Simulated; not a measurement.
The samarium ion Sm47+, configuration [He] 2s2 2p5 3s2 3p3 3d1 (not the ground configuration). Method: Dirac Kohn-Sham, exchange-only B88, spin-unpolarised, spherical densities, finite nucleus; open shells fill j = l - 1/2 first; Fermi nuclear charge, rms radius 5.0819 fm; computed with a radial shooting solver on a logarithmic mesh with Libxc functionals.

Normalised radial functions P(r) = r R(r) (large component), r in bohr:

```
   r/bohr * 2p3/2, o 3d5/2 (the largest magnitude, 3.32, reaches the edge; | marks zero, & curves that meet)
 0.001845 &
 0.002327 o*
 0.002958 o*
 0.003731 o*
 0.004743 o *
 0.005981 o  *
 0.007604 o    *
 0.009589 o      *
  0.01209 o         *
  0.01537 |o            *
  0.01939 |o                  *
  0.02465 | o                        *
  0.03108 |  o                               *
  0.03951 |     o                                     *
  0.04983 |        o                                         *
  0.06284 |             o                                        *
  0.07989 |                    o                                *
   0.1007 |                           o                 *
   0.1281 |                                 *o
   0.1615 |                    *                 o
   0.2053 |         *                          o
    0.259 |  *                         o
   0.3266 |*                o
   0.4151 *       o
   0.5236 *  o
   0.6656 &
   0.8394 &
    1.067 &
    1.346 &
```

2p3/2: eigenvalue -9795.1 eV, 0 radial nodes, <r> = 0.0855 bohr, 90 % of the charge inside 0.138 bohr. 3d5/2 (empty): eigenvalue -3732.6 eV, 0 radial nodes, <r> = 0.199 bohr, 90 % of the charge inside 0.302 bohr.

Timing: the calculation behind this took 0.06 s of wall time on one thread (processor not recorded).
